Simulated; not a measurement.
Cu, configuration [Ar] 3d10 5s1 (not the ground configuration). All-electron calculation, non-relativistic Kohn-Sham, TASK exchange with Perdew-Wang LDA correlation, spin-polarised, spherical densities, point nucleus; open shells are filled with parallel spins first; meta-GGA in the generalised Kohn-Sham scheme. Program: a radial shooting solver on a logarithmic mesh with Libxc functionals.

Normalised radial functions P(r) = r R(r), r in bohr:

```
   r/bohr * 3d up, o 3d down, + 5s up (the largest magnitude, 0.983, reaches the edge; | marks zero, & curves that meet)
  0.00507                             &
 0.006871                             &
 0.009313                             &+
  0.01272                             &+
  0.01724                             &+
  0.02337                             &+
  0.03167                             &+
  0.04327                             &+
  0.05864                             +&
  0.07947                             + &
   0.1077                            +|  &
   0.1471                           + |     &
   0.1994                            +|          &
   0.2703                             +               &
   0.3663                             |+                    &
   0.5004                             |  +                      &
   0.6781                             | +                        &
   0.9191                             +                       &
    1.246                          +  |                 &
    1.702                        +    |           &
    2.306                        +    |      &
    3.126                           + |  &
    4.236                             |&+
    5.787                             &       +
    7.843                             &          +
    10.63                             &        +
    14.41                             &  +
    19.68                             &+
    26.67                             &
```

3d up: eigenvalue -9.424 eV, 0 radial nodes, <r> = 0.986 bohr, 90 % of the charge inside 1.75 bohr. 3d down: eigenvalue -9.385 eV, 0 radial nodes, <r> = 0.985 bohr, 90 % of the charge inside 1.75 bohr. 5s up: eigenvalue -1.756 eV, 4 radial nodes at r = 0.0690, 0.285, 0.891, 3.70 bohr, <r> = 8.52 bohr, 90 % of the charge inside 12.1 bohr.

Timing: the run behind this took 0.23 s of wall time on one thread (processor not recorded).
